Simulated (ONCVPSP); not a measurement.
Reading a pseudo-wave (Am (Z = 95))

Columns: radius, all-electron u(r) and pseudo u(r) of the 6p shell (level -25.74 eV) of americium in the configuration [Xe] 4f14 5d10 5f6 6s2 6p6 6d1 7s1.75 7p0.25; PBE, scalar-relativistic, ONCV scheme, ONCVPSP 4.0.1.

```
r (bohr)  all-electron  pseudo
   0.160       -0.0105  0.0270
   0.320        0.1975  0.1042
   0.480       -0.3773  0.2203
   0.640       -0.4330  0.3595
   0.800       -0.0868  0.5032
   0.960        0.3247  0.6342
   1.120        0.6395  0.7384
   1.280        0.8251  0.8071
   1.440        0.9010  0.8372
   1.600        0.8991  0.8308
   1.760        0.8487  0.7941
   1.920        0.7719  0.7350
   2.080        0.6841  0.6622
   2.240        0.5949  0.5834
   2.400        0.5102  0.5049
   2.560        0.4330  0.4309
   2.720        0.3645  0.3639
   2.880        0.3050  0.3048
   3.040        0.2539  0.2539
   3.200        0.2105  0.2105
   3.360        0.1740  0.1740
   3.520        0.1434  0.1434
   3.680        0.1180  0.1179
   3.840        0.0968  0.0968
   4.000        0.0793  0.0793
   4.160        0.0648  0.0648
```

(1) How many radial nodes do the two functions have?

(2) At about which radius was the pseudo-wave matched?

(3) Is the pseudo-wave norm-conserving?

## Answers

(1) The all-electron 6p function has n − l − 1 = 4 (the table is too coarse to show those close to the nucleus); the pseudo-wave has 0, since the states of the same l below it are removed with the core.

(2) 3.20 bohr. The columns agree to 0.0005 from 2.88 bohr on; several derivatives are matched, so the curves merge somewhat inside the radius.

(3) Yes: the ONCV scheme keeps the norm inside the radius equal to the all-electron one, which fixes the energy derivative of the logarithmic derivative at the level.

Time and hardware: the ONCVPSP run behind this took 5.7 s of wall time on one thread (processor not recorded).
